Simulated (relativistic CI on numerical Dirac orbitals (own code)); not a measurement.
Slater and spin-orbit integrals, Hs6+

Computed by Dirac-Coulomb-Breit CI, KLI orbitals optimised for each configuration, QED by a radiative potential, unscaled Slater integrals (own radial code, finite nucleus).

Slater integrals F^k, G^k are unscaled and averaged over j, outside the closed core [Xe] 4f14 5d10 6s2; ζ comes from projecting the Hamiltonian with its Breit term on Σ l·s of the shell.

- 5f¹⁴6p⁶6d²: F^2(6d,6d) = 65576, F^4(6d,6d) = 44723, ζ(6d) = 8326.4 cm⁻¹; <r>(6d) = 1.65, <r^2>(6d) = 3.051 (bohr units).
- 5f¹⁴6p⁶6d7s: ζ(6d) = 8598.9, G^2(6d,7s) = 34094 cm⁻¹; <r>(6d) = 1.647, <r^2>(6d) = 3.043, <r>(7s) = 2.148, <r^2>(7s) = 5.096 (bohr units).
- 5f¹⁴6p⁶6d6f: ζ(6d) = 8834.2, F^2(6d,6f) = 38652, F^4(6d,6f) = 23369, G^1(6d,6f) = 36762, G^3(6d,6f) = 23296, G^5(6d,6f) = 16837, ζ(6f) = 324.79 cm⁻¹; <r>(6d) = 1.636, <r^2>(6d) = 3.003, <r>(6f) = 2.638, <r^2>(6f) = 7.792 (bohr units).

**Question.** Give the Racah parameters of the d shell in 5f¹⁴6p⁶6d².

**Answer.** B = F²/49 − 5F⁴/441 = 831 cm⁻¹ and C = 35F⁴/441 = 3549 cm⁻¹.

Averages of the first 10 configurations, taken without configuration mixing, which lowers the lowest level and can move excited configurations by several eV; other configurations of the list can lie among them:

```
Configuration  Parity  States  Average energy above the lowest level (eV)
   5f¹⁴6p⁶6d²    even      45                                         3.8
  5f¹⁴6p⁶6d7s    even      20                                        10.1
   5f¹⁴6p⁶7s²    even       1                                        17.7
  5f¹⁴6p⁶6d6f     odd     140                                        38.2
  5f¹⁴6p⁶6d7p     odd      60                                        24.7
  5f¹⁴6p⁶7s7p     odd      12                                        31.6
   5f¹⁴6p⁶6f²    even      91                                        74.6
   5f¹⁴6p⁵6d³     odd     720                                        57.6
  5f¹⁴6p⁶6d6g    even     180                                        59.9
  5f¹⁴6p⁶6d7d    even     100                                        40.1
```

Time and hardware: the run behind this took 4 s on one thread (processor not recorded).
